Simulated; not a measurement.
# Nudged elastic band run: AlGeH$_{7}$O$_{2}$

The input (input.yaml):

```yaml
crystal:
  periodic: [false, false, false]
  atoms:
    - { symbol: Ge, position_ang: [-0.061362, 0.113107, 0.076313] }
    - { symbol: H, position_ang: [-0.32688, 0.446983, 1.530259] }
    - { symbol: H, position_ang: [1.379441, 0.125447, -0.39054] }
    - { symbol: H, position_ang: [-0.920614, 1.006828, -0.83656] }
    - { symbol: O, position_ang: [-0.831027, -1.523789, -0.317116] }
    - { symbol: H, position_ang: [-1.46752, -1.549523, -1.018118] }
    - { symbol: O, position_ang: [0.996366, -2.040178, 1.335501] }
    - { symbol: Al, position_ang: [-0.167627, -3.104244, 0.574953] }
    - { symbol: H, position_ang: [0.34552, -4.047289, -0.601063] }
    - { symbol: H, position_ang: [-1.337059, -3.655377, 1.507882] }
    - { symbol: H, position_ang: [1.430166, -2.139565, 2.16429] }
basis:
  gaussian: { orbitals: def2-SVP }
hamiltonian:
  xc: hf
neb:
  order_check: false
  images: 9
  f_tol: 0.05
  max_iterations: 60
  final_atoms:
    - { symbol: Ge, position_ang: [-0.16376891, -0.38793721, -0.36000571] }
    - { symbol: H, position_ang: [1.81498896, -0.24129759, 3.71615162] }
    - { symbol: H, position_ang: [0.99528469, 0.11197765, -1.21305306] }
    - { symbol: H, position_ang: [-1.23595156, 0.66433654, -0.10699565] }
    - { symbol: O, position_ang: [-0.94291665, -1.84868457, -1.20270861] }
    - { symbol: H, position_ang: [-1.37014852, -1.93888061, -2.04158769] }
    - { symbol: O, position_ang: [0.19706993, -1.47610808, 0.91243689] }
    - { symbol: Al, position_ang: [-0.46986199, -3.03796091, 0.34392318] }
    - { symbol: H, position_ang: [0.57379834, -4.10788885, -0.18271848] }
    - { symbol: H, position_ang: [-1.82654129, -3.51578745, 1.00907752] }
    - { symbol: H, position_ang: [1.467451, -0.58936892, 3.151281] }
  initial_path:
    images:
      - { positions_ang: [[-0.061362, 0.113107, 0.076313], [-0.32688, 0.446983, 1.530259], [1.379441, 0.125447, -0.39054], [-0.920614, 1.006828, -0.83656], [-0.831027, -1.523789, -0.317116], [-1.46752, -1.549523, -1.018118], [0.996366, -2.040178, 1.335501], [-0.167627, -3.104244, 0.574953], [0.34552, -4.047289, -0.601063], [-1.337059, -3.655377, 1.507882], [1.430166, -2.139565, 2.16429]] }
      - { positions_ang: [[-0.04369202, 0.0905954, 0.06301004], [-0.24726676, 0.35448814, 1.60605046], [1.39870621, 0.09441078, -0.42053758], [-0.87337044, 1.062784, -0.76507718], [-0.83571474, -1.50274294, -0.36794392], [-1.43441028, -1.61558994, -0.77291468], [0.95084651, -1.99809111, 1.19439697], [-0.14572076, -3.16171644, 0.54343536], [0.40959032, -4.15069341, -0.54353048], [-1.37100229, -3.64183186, 1.39868082], [1.23143825, -1.89921263, 2.0902312]] }
      - { positions_ang: [[-0.02602205, 0.06808379, 0.04970708], [-0.16765353, 0.26199328, 1.68184193], [1.41797143, 0.06337457, -0.45053516], [-0.82612688, 1.11874001, -0.69359436], [-0.84040249, -1.48169687, -0.41877185], [-1.40130056, -1.68165689, -0.52771136], [0.90532702, -1.95600421, 1.05329293], [-0.12381451, -3.21918887, 0.51191773], [0.47366065, -4.25409783, -0.48599795], [-1.40494558, -3.62828671, 1.28947963], [1.0327105, -1.65886025, 2.01617239]] }
      - { positions_ang: [[-0.00835207, 0.04557219, 0.03640411], [-0.08804029, 0.16949842, 1.75763339], [1.43723664, 0.03233835, -0.48053274], [-0.77888332, 1.17469601, -0.62211155], [-0.84509023, -1.46065081, -0.46959977], [-1.36819084, -1.74772383, -0.28250804], [0.85980753, -1.91391732, 0.9121889], [-0.10190827, -3.27666131, 0.48040009], [0.53773097, -4.35750224, -0.42846543], [-1.43888887, -3.61474157, 1.18027845], [0.83398274, -1.41850788, 1.94211359]] }
      - { positions_ang: [[0.0093179, 0.02306059, 0.02310115], [-0.00842705, 0.07700356, 1.83342485], [1.45650185, 0.00130213, -0.51053032], [-0.73163976, 1.23065202, -0.55062873], [-0.84977798, -1.43960475, -0.52042769], [-1.33508111, -1.81379078, -0.03730473], [0.81428804, -1.87183042, 0.77108486], [-0.08000203, -3.33413375, 0.44888245], [0.6018013, -4.46090666, -0.3709329], [-1.47283216, -3.60119643, 1.07107726], [0.63525499, -1.17815551, 1.86805478]] }
      - { positions_ang: [[0.02698788, 0.00054898, 0.00979819], [0.07118619, -0.0154913, 1.90921631], [1.47576707, -0.02973408, -0.54052789], [-0.68439619, 1.28660802, -0.47914591], [-0.85446572, -1.41855869, -0.57125562], [-1.30197139, -1.87985772, 0.20789859], [0.76876855, -1.82974353, 0.62998083], [-0.05809579, -3.39160619, 0.41736481], [0.66587162, -4.56431107, -0.31340038], [-1.50677545, -3.58765129, 0.96187608], [0.43652724, -0.93780314, 1.79399598]] }
      - { positions_ang: [[-0.01116348, -0.07714826, -0.06416259], [0.41994674, -0.06065256, 2.27060338], [1.37967059, -0.00139173, -0.67503293], [-0.79470727, 1.16215372, -0.40471586], [-0.87215591, -1.50458386, -0.69754622], [-1.31560682, -1.8916623, -0.24199866], [0.65442883, -1.75901644, 0.68647204], [-0.14044903, -3.32087713, 0.40267649], [0.64745697, -4.47302663, -0.287264], [-1.57072862, -3.57327852, 0.97131637], [0.64271199, -0.86811629, 2.06545298]] }
      - { positions_ang: [[-0.04931483, -0.1548455, -0.13812337], [0.76870729, -0.10581381, 2.63199044], [1.28357412, 0.02695061, -0.80953796], [-0.90501834, 1.03769943, -0.33028581], [-0.88984609, -1.59060904, -0.82383681], [-1.32924224, -1.90346688, -0.69189592], [0.5400891, -1.68828935, 0.74296325], [-0.22280227, -3.25014808, 0.38798816], [0.62904231, -4.38174219, -0.26112762], [-1.63468179, -3.55890575, 0.98075666], [0.84889674, -0.79842945, 2.33690999]] }
      - { positions_ang: [[-0.08746619, -0.23254273, -0.21208415], [1.11746785, -0.15097507, 2.9933775], [1.18747764, 0.05529296, -0.944043], [-1.01532942, 0.91324513, -0.25585575], [-0.90753628, -1.67663422, -0.95012741], [-1.34287767, -1.91527145, -1.14179318], [0.42574938, -1.61756226, 0.79945446], [-0.30515551, -3.17941902, 0.37329983], [0.61062766, -4.29045774, -0.23499124], [-1.69863496, -3.54453299, 0.99019694], [1.0550815, -0.72874261, 2.60836699]] }
      - { positions_ang: [[-0.12561755, -0.31023997, -0.28604493], [1.4662284, -0.19613633, 3.35476456], [1.09138117, 0.08363531, -1.07854803], [-1.12564049, 0.78879084, -0.1814257], [-0.92522646, -1.76265939, -1.07641801], [-1.3565131, -1.92707603, -1.59169043], [0.31140966, -1.54683517, 0.85594568], [-0.38750875, -3.10868997, 0.35861151], [0.592213, -4.1991733, -0.20885486], [-1.76258813, -3.53016022, 0.99963723], [1.26126625, -0.65905576, 2.879824]] }
      - { positions_ang: [[-0.16376891, -0.38793721, -0.36000571], [1.81498896, -0.24129759, 3.71615162], [0.99528469, 0.11197765, -1.21305306], [-1.23595156, 0.66433654, -0.10699565], [-0.94291665, -1.84868457, -1.20270861], [-1.37014852, -1.93888061, -2.04158769], [0.19706993, -1.47610808, 0.91243689], [-0.46986199, -3.03796091, 0.34392318], [0.57379834, -4.10788885, -0.18271848], [-1.82654129, -3.51578745, 1.00907752], [1.467451, -0.58936892, 3.151281]] }
```

Launched with:

```bash
$ dft run input.yaml --threads 2 --pin off --max-ram 3072MiB --backend cpu --events-out ev --progress --plain --runs-dir out
```

Output, in part (warnings, iteration lines, the closing report on the highest movable image, with atoms numbered from 0):

```
NEB end point (image 0): max|allowed force component| = 1.407e-2 eV/Å (the criterion of neb.relax_end_points is 1.000e-2)
NEB end point (image 10): max|allowed force component| = 2.621e-2 eV/Å (the criterion of neb.relax_end_points is 1.000e-2)
NEB iter   1: max|band force component| = 1.124e2 eV/Å  barrier→ = 18.8492 eV  barrier← = 18.2160 eV  Δτ_max = 0.2000 Å  (332 SCF iters)
NEB iter   2: max|band force component| = 2.861e1 eV/Å  barrier→ = 5.0054 eV  barrier← = 4.3721 eV  Δτ_max = 0.2000 Å  (289 SCF iters)
NEB iter   3: max|band force component| = 1.876e1 eV/Å  barrier→ = 4.6095 eV  barrier← = 3.9762 eV  Δτ_max = 0.2000 Å  (275 SCF iters)
NEB iter   4: max|band force component| = 8.193e0 eV/Å  barrier→ = 3.5156 eV  barrier← = 2.8824 eV  Δτ_max = 0.2000 Å  (274 SCF iters)
NEB iter   5: max|band force component| = 3.104e0 eV/Å  barrier→ = 2.8809 eV  barrier← = 2.2477 eV  Δτ_max = 0.2000 Å  (285 SCF iters)
NEB iter   6: max|band force component| = 1.577e0 eV/Å  barrier→ = 2.8015 eV  barrier← = 2.1683 eV  Δτ_max = 0.1982 Å  (291 SCF iters)
NEB iter   7: max|band force component| = 1.781e0 eV/Å  barrier→ = 2.7513 eV  barrier← = 2.1180 eV  Δτ_max = 0.1007 Å  (267 SCF iters)
NEB iter   8: max|band force component| = 1.560e0 eV/Å  barrier→ = 2.6963 eV  barrier← = 2.0630 eV  Δτ_max = 0.1003 Å  (271 SCF iters)
NEB iter   9: max|band force component| = 5.476e-1 eV/Å  barrier→ = 2.5987 eV  barrier← = 1.9654 eV  Δτ_max = 0.2000 Å  (276 SCF iters)
NEB iter  10: max|band force component| = 9.394e-1 eV/Å  barrier→ = 2.2812 eV  barrier← = 1.6480 eV  Δτ_max = 0.1006 Å  (282 SCF iters)
NEB iter  11: max|band force component| = 8.937e-1 eV/Å  barrier→ = 2.0122 eV  barrier← = 1.3790 eV  Δτ_max = 0.1005 Å  (274 SCF iters)
NEB iter  12: max|band force component| = 9.763e-1 eV/Å  barrier→ = 1.6086 eV  barrier← = 0.9753 eV  Δτ_max = 0.0500 Å  (272 SCF iters)
NEB iter  13: max|band force component| = 7.343e-1 eV/Å  barrier→ = 1.4766 eV  barrier← = 0.8434 eV  Δτ_max = 0.0501 Å  (273 SCF iters)
NEB iter  14: max|band force component| = 1.425e0 eV/Å  barrier→ = 1.3232 eV  barrier← = 0.6900 eV  CI = image 5  Δτ_max = 0.1002 Å  (275 SCF iters)
NEB iter  15: max|band force component| = 1.918e0 eV/Å  barrier→ = 1.5398 eV  barrier← = 0.9066 eV  CI = image 5  Δτ_max = 0.1995 Å  (270 SCF iters)
NEB iter  16: max|band force component| = 2.171e0 eV/Å  barrier→ = 1.7659 eV  barrier← = 1.1327 eV  CI = image 5  Δτ_max = 0.1987 Å  (284 SCF iters)
NEB iter  17: max|band force component| = 2.021e0 eV/Å  barrier→ = 2.2949 eV  barrier← = 1.6616 eV  CI = image 5  Δτ_max = 0.1398 Å  (271 SCF iters)
NEB iter  18: max|band force component| = 1.701e0 eV/Å  barrier→ = 2.4648 eV  barrier← = 1.8315 eV  CI = image 5  Δτ_max = 0.2000 Å  (273 SCF iters)
NEB iter  19: max|band force component| = 8.716e-1 eV/Å  barrier→ = 2.3551 eV  barrier← = 1.7219 eV  CI = image 5  Δτ_max = 0.1916 Å  (269 SCF iters)
NEB iter  20: max|band force component| = 7.844e-1 eV/Å  barrier→ = 2.3537 eV  barrier← = 1.7205 eV  CI = image 5  Δτ_max = 0.1984 Å  (274 SCF iters)
NEB iter  21: max|band force component| = 4.208e-1 eV/Å  barrier→ = 2.3041 eV  barrier← = 1.6708 eV  CI = image 5  Δτ_max = 0.1399 Å  (271 SCF iters)
NEB iter  22: max|band force component| = 1.106e-1 eV/Å  barrier→ = 2.2908 eV  barrier← = 1.6576 eV  CI = image 5  Δτ_max = 0.1078 Å  (277 SCF iters)
NEB iter  23: max|band force component| = 1.548e-1 eV/Å  barrier→ = 2.2891 eV  barrier← = 1.6559 eV  CI = image 5  Δτ_max = 0.0536 Å  (274 SCF iters)
NEB iter  24: max|band force component| = 7.117e-2 eV/Å  barrier→ = 2.2875 eV  barrier← = 1.6543 eV  CI = image 5  Δτ_max = 0.0493 Å  (277 SCF iters)
NEB iter  25: max|band force component| = 5.460e-2 eV/Å  barrier→ = 2.2867 eV  barrier← = 1.6535 eV  CI = image 5  Δτ_max = 0.0601 Å  (285 SCF iters)
NEB iter  26: max|band force component| = 1.202e-1 eV/Å  barrier→ = 2.2861 eV  barrier← = 1.6529 eV  CI = image 5  Δτ_max = 0.0301 Å  (284 SCF iters)
NEB iter  27: max|band force component| = 6.165e-2 eV/Å  barrier→ = 2.2859 eV  barrier← = 1.6527 eV  CI = image 5  Δτ_max = 0.0305 Å  (289 SCF iters)
NEB iter  28: max|band force component| = 9.733e-2 eV/Å  barrier→ = 2.2859 eV  barrier← = 1.6527 eV  CI = image 5  Δτ_max = 0.0152 Å  (289 SCF iters)
NEB iter  29: max|band force component| = 3.545e-2 eV/Å  barrier→ = 2.2856 eV  barrier← = 1.6524 eV  CI = image 5  Δτ_max = 0.0000 Å  (750 SCF iters)
Total energy: -67229.27624505 eV, -2470.6303323655 hartree
Atom 0 at     0.057873    -0.316880     0.236394 Å, force    -0.002013    -0.006715     0.005237 eV/Å
Atom 1 at     1.013870     0.258361     1.802073 Å, force     0.007150    -0.005180     0.000076 eV/Å
Atom 2 at     1.107225     0.162246    -0.746813 Å, force     0.001012     0.001540     0.001759 eV/Å
Atom 3 at    -1.153473     0.552987     0.508645 Å, force     0.000794     0.000162     0.001439 eV/Å
Atom 4 at    -0.763321    -1.769587    -0.774336 Å, force    -0.001212    -0.019321     0.002266 eV/Å
Atom 5 at    -1.236703    -1.740215    -1.590877 Å, force     0.001499     0.007406    -0.000355 eV/Å
Atom 6 at     0.410504    -1.723229     1.296764 Å, force    -0.017181    -0.006755     0.001991 eV/Å
Atom 7 at    -0.338454    -3.160603     0.452291 Å, force     0.001436     0.004692    -0.006128 eV/Å
Atom 8 at     0.704378    -4.163503    -0.192210 Å, force     0.001690     0.001479    -0.001229 eV/Å
Atom 9 at    -1.658546    -3.706667     1.137410 Å, force    -0.001401    -0.000435    -0.002267 eV/Å
Atom 10 at     0.896051    -0.760510     1.896459 Å, force     0.008224     0.023126    -0.002789 eV/Å
Dipole moment:    -0.211028     0.647422    -0.577335 e Å
```

It converged. The profile has 2 maxima (images 2, 5) with wells between them (image 3): this band takes more than one step, which may be the mechanism or a detour left from its start path. Neighbouring images differ by up to 2.1 eV, so the band resolves the path poorly. A vibrational analysis at the climbing image gives one clearly imaginary mode, 2032i cm⁻¹: a first-order saddle point. The orbitals stay closed-shell, which can raise the energy where a bond breaks towards radicals; this wasn't checked here.

Final band (atoms are numbered from 1 in the order of the input):

| image | path coordinate (Å) | energy (kJ/mol) | Ge1–H2 (Å) | O7–H11 (Å) | Ge1–O7 (Å) |
| --- | --- | --- | --- | --- | --- |
| 0 | 0.00 | 0.0 | 1.52 | 0.94 | 2.71 |
| 1 | 0.89 | 15.2 | 1.53 | 0.94 | 2.28 |
| 2 | 1.77 | 22.3 | 1.55 | 0.95 | 1.95 |
| 3 | 2.66 | 3.2 | 1.54 | 0.95 | 1.85 |
| 4 | 3.55 | 21.2 | 1.57 | 0.95 | 1.86 |
| 5 | 4.44 | 220.5 | 1.92 | 1.23 | 1.80 |
| 6 | 5.29 | 85.3 | 2.54 | 1.99 | 1.72 |
| 7 | 6.14 | 63.0 | 3.21 | 2.60 | 1.71 |
| 8 | 6.99 | 61.6 | 3.88 | 2.76 | 1.71 |
| 9 | 7.85 | 61.3 | 4.26 | 2.75 | 1.71 |
| 10 | 8.70 | 61.1 | 4.53 | 2.72 | 1.71 |

The run took 6.2 min on 2 threads of Arm Neoverse V2 (shared host), peak memory 0.28 GiB.
